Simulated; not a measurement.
A nudged elastic band was laid between two geometries of CH3ClZn + H2 (8 atoms, charge 0, multiplicity 1).

Theory: RKS PBE-D4/def2-SVP.

| Property | Result |
| --- | --- |
| movable images | 5 |
| climbing image | yes |
| spring | 5.0 eV/Å² |
| optimiser | quadratic models (default) |
| start path | through a guess of the saddle point |
| force threshold | 0.05 eV/Å |
| iteration limit | 60 |
| end points | relaxed |

Image 0:

```xyz
8
Properties=species:S:1:pos:R:3
Zn 0.156 -0.142 0.538
C 0.442 -0.396 2.429
H -0.479 -0.777 2.914
H 1.258 -1.126 2.606
H 0.718 0.562 2.912
Cl -0.149 0.127 -1.555
H -1.975 1.754 -0.027
H -2.366 2.102 0.538
```

Image 6:

```xyz
8
Properties=species:S:1:pos:R:3
Zn -0.809 0.716 -0.581
C -0.073 0.062 2.478
H -0.543 -0.727 3.094
H 0.443 -0.404 1.616
H 0.663 0.622 3.085
Cl 0.706 -0.630 -1.229
H -1.922 1.703 -0.241
H -0.860 0.763 2.134
```

(1) What changes between the two ends?

(2) Give the energies along the band, and the barrier.

(3) What is the geometry of the highest image?

Results:

(1) Bonds broken: Zn1–C2, H7–H8. Bonds formed: Zn1–H7, C2–H8. CH3ClZn + H2 becomes CH4 + ClHZn.

(2) The forces met the threshold. The highest image is number 3 of 0 to 6, 1.83 eV above the first end and 2.20 eV above the last; the last end lies 0.37 eV below the first. Neighbouring images differ by up to 1.6 eV, so the band resolves the path poorly. A vibrational analysis at the climbing image gives 2 clearly imaginary modes (1509i, 146i cm⁻¹): a point of higher order, so a lower path passes nearby. The orbitals stay closed-shell, which can raise the energy where a bond breaks towards radicals; this wasn't checked here.

| image | path coordinate (Å) | energy (eV) | Zn1–C2 (Å) | H7–H8 (Å) | Zn1–H7 (Å) |
| --- | --- | --- | --- | --- | --- |
| 0 | 0.00 | 0.00 | 1.93 | 0.77 | 2.91 |
| 1 | 1.01 | 0.02 | 1.93 | 0.77 | 2.65 |
| 2 | 2.03 | 0.24 | 1.94 | 0.78 | 2.50 |
| 3 | 3.05 | 1.83 | 2.16 | 1.13 | 1.77 |
| 4 | 3.74 | 0.21 | 2.60 | 1.72 | 1.56 |
| 5 | 4.44 | -0.31 | 3.06 | 2.24 | 1.53 |
| 6 | 5.14 | -0.37 | 3.21 | 2.77 | 1.53 |

(3) 
```xyz
8
Properties=species:S:1:pos:R:3
Zn -0.434 0.387 0.109
C -0.010 0.011 2.198
H -0.767 -0.490 2.836
H 0.773 -0.745 1.969
H 0.475 0.819 2.785
Cl 0.320 -0.249 -1.763
H -1.696 1.461 0.730
H -1.057 0.911 1.490
```

Run time: 73 s on 2 threads of Arm Neoverse V1, on a shared host, peak memory 0.13 GiB.
